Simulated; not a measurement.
```yaml
crystal:
  periodic: [false, false, false]
  atoms:
    - {symbol: C, position_ang: [-4.187632, 0.627487, 0.579350]}
    - {symbol: C, position_ang: [-4.089454, -0.082748, -0.628378]}
    - {symbol: C, position_ang: [-2.857217, -0.468238, -1.141812]}
    - {symbol: C, position_ang: [-1.703495, -0.129662, -0.424212]}
    - {symbol: C, position_ang: [-1.827073, 0.590140, 0.795798]}
    - {symbol: C, position_ang: [-3.054753, 0.975779, 1.311301]}
    - {symbol: O, position_ang: [-0.616636, 0.845273, 1.376771]}
    - {symbol: C, position_ang: [0.292470, 0.295327, 0.541620]}
    - {symbol: C, position_ang: [1.703495, 0.129563, 0.424254]}
    - {symbol: C, position_ang: [2.857238, 0.468451, 1.141688]}
    - {symbol: C, position_ang: [4.089521, 0.083721, 0.627821]}
    - {symbol: C, position_ang: [4.187633, -0.627561, -0.579303]}
    - {symbol: C, position_ang: [3.054756, -0.976049, -1.311147]}
    - {symbol: C, position_ang: [1.827059, -0.590520, -0.795583]}
    - {symbol: O, position_ang: [0.616648, -0.845315, -1.376759]}
    - {symbol: C, position_ang: [-0.292481, -0.295597, -0.541478]}
    - {symbol: H, position_ang: [-5.172726, 0.914484, 0.954237]}
    - {symbol: H, position_ang: [-5.001901, -0.337170, -1.172404]}
    - {symbol: H, position_ang: [-2.783635, -1.020365, -2.080433]}
    - {symbol: H, position_ang: [-3.117621, 1.527827, 2.250486]}
    - {symbol: H, position_ang: [2.783542, 1.020084, 2.080590]}
    - {symbol: H, position_ang: [5.001885, 0.336609, 1.172709]}
    - {symbol: H, position_ang: [5.172798, -0.913778, -0.954602]}
    - {symbol: H, position_ang: [3.117598, -1.527760, -2.250532]}
basis:
  gaussian: {orbitals: def2-TZVP}
magnetization: {spin_polarized: true, initial_magnetization: 2}
hamiltonian: {xc: pbe0, dispersion: d4}
scf: {omitted_lower_state_checks: [starts]}
output: {orbitals: {seedname: orbitals}}
```

```sh
$ dft run in.yaml --threads 4 --pin off --events-out ev --progress --plain --max-ram 6963MiB
```

Problem. Does this run fit into the memory that it is given?

Solution. No. It has 544 basis functions, and the program plans for 9 GiB where 7 GiB are given.

Cost: the PBE0-D4/def2-TZVP single point behind this (24 atoms in its input) lasted 17 s of wall time on 4 threads of Arm Neoverse V1. The host was shared with other jobs. The program was a development build.
